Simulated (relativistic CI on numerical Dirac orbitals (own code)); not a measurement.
**Lv⁴⁺: computed level list**

Calculated at this level of theory: Dirac-Coulomb-Breit CI, KLI orbitals optimised for each configuration, model QED (radiative potential, 1s self-energy scaled to tabulated hydrogen-like ionisation energies up to Z = 110 and extrapolated), valence Slater integrals scaled by 0.85, P86 correlation energy added to each configuration (own radial code, finite nucleus).

CI space (outside the closed core [Rn] 5f14): 6d10.7s2, 6d10.7s.7p, 6d10.7s.7d, 6d9.7s2.7p, 6d9.7s2.6f, 6d10.7s.7f, 6d10.7s.8s, 6d10.7s.6f, 6d10.7s.8p, 6d10.7p.7d, 6d9.7s2.8s, 6d9.7s2.7d, 6d10.7s.9s, 6d10.7s.8d, 6d9.7s2.8p, 6d10.7s.9p, 6d10.7s.5g, 6d10.7s.10s, 6d10.7s.9d, 6d10.7s.8f, 6d10.7p2, 6d9.7p3, 6d9.6f.7p2, 6d10.7d2, 6d9.7p.7d2, 6d9.6f.7d2, 6d10.6f2, 6d9.6f2.7p, 6d9.6f3, 6d10.6f.7p, 6d10.7f2, 6d9.7p.7f2, 6d9.6f.7f2, 6d10.8s2, 6d9.7p.8s2, 6d9.6f.8s2, 6d10.7p.7f, 6d9.7p2.7f, 6d9.6f.7p.7f. Double excitations out of closed p, d and f shells are left out; levels of such configurations are missing from the list, as are those of other unlisted configurations, and high levels can miss mixing partners. These lack a partner that the ground configuration has and come out too high: 6d9.7s2.8s, 6d9.7s2.7d, 6d9.7s2.8p.

```
No.  Configuration  Term  J   E (eV)    %  Next component (%)  Lifetime (s)        jj configuration (%)
  1       6d10.7s2    1S  0   0.0000   99       1 6d10.7p2 1S                               closed (99)
  2     6d10.7s.7p   3P°  0  10.2505   99                                                 7s 7p1/2 (99)
  3     6d10.7s.7p   3P°  1  11.2341   75              23 1P°      2.35e-09               7s 7p1/2 (96)
  4     6d9.7s2.7p   3P°  2  16.7215   53              30 3D°      1.30e-02          6d5/2^5 7p1/2 (96)
  5     6d9.7s2.7p   3F°  3  17.2235   47              33 1F°      3.32e-02         6d5/2^5 7p1/2 (100)
  6     6d10.7s.7p   3P°  2  21.1632   92    3 6d9.7s2.7p 3F°      1.40e-04               7s 7p3/2 (92)
  7     6d9.7s2.7p   3F°  2  22.1022   74              17 1D°      5.58e-04  6d3/2^3 6d5/2^6 7p1/2 (96)
  8     6d10.7s.7p   1P°  1  22.2080   55              22 3P°      2.37e-10               7s 7p3/2 (77)
  9     6d9.7s2.7p   3D°  1  23.6353   41              24 3P°      8.98e-11  6d3/2^3 6d5/2^6 7p1/2 (75)
 10       6d10.7p2    3P  0  26.3078   71               28 1S      1.36e-10                7p1/2^2 (99)
 11     6d9.7s2.7p   3F°  4  27.5905   98    1 6d10.7s.6f 3F°      1.39e-04          6d5/2^5 7p3/2 (98)
 12     6d9.7s2.7p   1D°  2  28.0600   49              37 3P°      1.22e-04          6d5/2^5 7p3/2 (98)
 13     6d9.7s2.7p   1P°  1  28.3854   63              31 3P°      5.77e-11          6d5/2^5 7p3/2 (93)
 14     6d9.7s2.7p   3D°  3  28.4636   71              26 1F°      1.09e-04          6d5/2^5 7p3/2 (99)
 15     6d9.7s2.7p   3P°  0  32.5389   99       1 6d9.7p3 3P°      1.04e-04  6d3/2^3 6d5/2^6 7p3/2 (99)
 16     6d9.7s2.7p   3F°  3  33.1256   49              40 1F°      7.67e-05  6d3/2^3 6d5/2^6 7p3/2 (96)
 17     6d9.7s2.7p   3D°  1  33.2516   46              42 3P°      4.14e-10  6d3/2^3 6d5/2^6 7p3/2 (98)
 18     6d10.7s.8s    3S  1  33.5449   94       5 6d10.7p2 3P      8.85e-11                  7s 8s (94)
 19     6d9.7s2.7p   3D°  2  33.6088   54              22 1D°      7.88e-05  6d3/2^3 6d5/2^6 7p3/2 (97)
 20     6d10.7s.8s    1S  0  34.2580   99                          1.45e-10                  7s 8s (99)
 21     6d10.7s.7d    1D  2  34.5292   58      29 6d10.7p2 1D      1.01e-09            7p1/2 7p3/2 (40)
 22     6d10.7s.7d    3D  1  34.8898   93       6 6d10.7p2 3P      5.81e-11               7s 7d3/2 (93)
 23     6d10.7s.7d    3D  2  35.0943   90       5 6d10.7p2 1D      5.86e-11               7s 7d3/2 (63)
 24       6d10.7p2    3P  1  35.5967   89     7 6d10.7s.7d 3D      7.48e-11            7p1/2 7p3/2 (89)
 25     6d10.7s.7d    3D  3  35.6958   99                          1.28e-10               7s 7d5/2 (99)
 26     6d10.7s.6f   3F°  4  35.9589   97    1 6d9.7s2.6f 3F°      1.11e-05               7s 6f7/2 (97)
 27     6d10.7s.6f   3F°  2  35.9682   97    1 6d9.7s2.7p 3F°      3.02e-07               7s 6f5/2 (97)
 28     6d10.7s.6f   3F°  3  35.9997   95    2 6d9.7s2.7p 3F°      5.39e-07               7s 6f5/2 (52)
 29     6d10.7s.6f   1F°  3  36.7850   98    1 6d10.7p.7d 1F°      4.41e-08               7s 6f7/2 (54)
 30     6d10.7s.7d    1D  2  37.1099   39      28 6d10.7p2 1D      5.45e-11            7p1/2 7p3/2 (51)
 31     6d10.7s.8p   3P°  0  37.7044  100                          1.97e-09              7s 8p1/2 (100)
 32     6d10.7s.8p   3P°  1  37.7708   70              29 1P°      5.63e-10               7s 8p1/2 (99)
 33     6d9.7s2.8s    3D  3  40.5545   98     1 6d9.7s2.7d 3D      1.06e-10             6d5/2^5 8s (98)
 34     6d9.7s2.8s    1D  2  40.6776   57               41 3D      1.06e-10             6d5/2^5 8s (98)
 35     6d10.7s.8p   3P°  2  40.7690   98    1 6d9.7s2.6f 3P°      4.85e-10               7s 8p3/2 (98)
 36     6d10.7s.8p   1P°  1  40.9882   68              29 3P°      5.02e-10               7s 8p3/2 (97)
 37     6d9.7s2.7d    3S  1  41.4852   50               43 3P      5.99e-11          6d5/2^5 7d3/2 (93)
 38     6d9.7s2.6f   3P°  0  41.8118   98    1 6d9.6f.7p2 3P°                        6d5/2^5 6f5/2 (98)
 39     6d9.7s2.7d    3G  4  41.8148   51               44 1G      6.16e-11          6d5/2^5 7d3/2 (99)
 40     6d9.7s2.7d    3D  2  41.9772   47               38 3P      6.35e-11          6d5/2^5 7d3/2 (95)
 41     6d9.7s2.6f   3P°  1  42.1139   81              17 3D°                        6d5/2^5 6f5/2 (83)
 42     6d9.7s2.7d    3F  3  42.1638   48               23 3D      6.27e-11          6d5/2^5 7d3/2 (99)
 43     6d9.7s2.7d    1P  1  42.4844   58               22 3D      1.13e-10          6d5/2^5 7d5/2 (93)
 44     6d9.7s2.6f   3P°  2  42.5039   49              30 3D°                        6d5/2^5 6f7/2 (73)
 45     6d9.7s2.6f   3H°  6  42.5159   99    1 6d9.6f.7p2 3H°                        6d5/2^5 6f7/2 (99)
 46     6d9.7s2.7d    3G  5  42.5411  100                          1.19e-10         6d5/2^5 7d5/2 (100)
 47     6d9.7s2.6f   3H°  5  42.7277   53              45 1H°                        6d5/2^5 6f5/2 (97)
 48     6d9.7s2.7d    1D  2  42.8756   53               34 3P      1.21e-10          6d5/2^5 7d5/2 (96)
 49     6d9.7s2.7d    3D  3  42.8923   56               38 1F      1.23e-10          6d5/2^5 7d5/2 (98)
 50     6d9.7s2.7d    3F  4  42.9807   83               16 1G      1.23e-10          6d5/2^5 7d5/2 (99)
 51     6d9.7s2.6f   3F°  2  43.0656   38              37 1D°                        6d5/2^5 6f5/2 (74)
 52     6d9.7s2.6f   3D°  3  43.0990   52              41 3F°                        6d5/2^5 6f5/2 (54)
 53     6d9.7s2.6f   3F°  4  43.2398   75              12 3G°                        6d5/2^5 6f7/2 (85)
 54     6d9.7s2.6f   1G°  4  43.3893   45              37 3G°                        6d5/2^5 6f5/2 (87)
 55     6d9.7s2.6f   3G°  5  43.4264   82              13 1H°                        6d5/2^5 6f7/2 (97)
 56     6d9.7s2.6f   1F°  3  43.6779   51              22 3G°                        6d5/2^5 6f7/2 (54)
 57     6d9.7s2.7d    3P  0  43.8493   67               29 1S      9.90e-11          6d5/2^5 7d5/2 (87)
 58     6d9.7s2.8p   3P°  2  44.6970   53              33 3D°      1.89e-09          6d5/2^5 8p1/2 (99)
 59     6d9.7s2.8p   3F°  3  44.7344   45              33 1F°      1.78e-09          6d5/2^5 8p1/2 (98)
 60     6d9.7s2.6f   3D°  1  45.0168   71              13 3P°                        6d5/2^5 6f7/2 (57)
 61     6d10.7s.9s    3S  1  45.3005   99     1 6d9.7s2.7d 3P      1.75e-10                  7s 9s (99)
 62     6d10.7s.9s    1S  0  45.3980   88     6 6d9.7s2.7d 3P      3.32e-10                  7s 9s (88)
 63     6d10.7s.7f   3F°  2  45.7431   97    1 6d9.7s2.6f 1D°                             7s 7f5/2 (97)
 64     6d10.7s.8d    1D  2  45.7697   47      28 6d10.7p2 3P      8.42e-11               7s 8d3/2 (48)
 65     6d10.7s.7f   3F°  3  45.8050   95               1 1F°                             7s 7f5/2 (65)
 66     6d10.7s.7f   3F°  4  45.8200   97    1 6d9.7s2.8p 3F°                             7s 7f7/2 (97)
 67     6d9.7s2.8s    3D  1  45.8332   76    21 6d10.7s.8d 3D      1.05e-10     6d3/2^3 6d5/2^6 8s (76)
 68     6d9.7s2.8s    3D  2  45.9402   52               38 1D      1.10e-10     6d3/2^3 6d5/2^6 8s (90)
 69     6d10.7s.8d    3D  1  45.9970   78    22 6d9.7s2.8s 3D      1.25e-10               7s 8d3/2 (78)
 70     6d10.7s.7f   1F°  3  46.0405   98               1 3F°                             7s 7f7/2 (66)
```

Energies count from the lowest computed level; ° marks odd parity; lifetimes are radiative, by E1, M1, E2, M2, E3 decay to levels of this space only; some are left blank where a channel outside the calculation adds to the decay or the decay crosses a small, uncertain gap. Filled j subshells are mostly left out of the jj labels.

The mean weight of the leading LS term, summed over parents, in these 70 levels is 73 %, and that of the leading jj configuration (from the same eigenvectors) 88 %, so jj coupling describes them better and the LS labels are nominal.

At this charge configurations can still be misplaced by up to about 7 % of their energy. Levels and lines within the n = 5 or 6 shells can be off by up to 10 % or somewhat more, and those that change n by about 2 %, since core polarisation is missing.

LS names give the leading component of a level, which can be under half, so a name can repeat, a term be missing and a line seem to break the LS rules.

The calculation behind this took 14 s of wall time on one thread of Intel Xeon Platinum 8488C (Sapphire Rapids). The host was shared, so the time is rough.
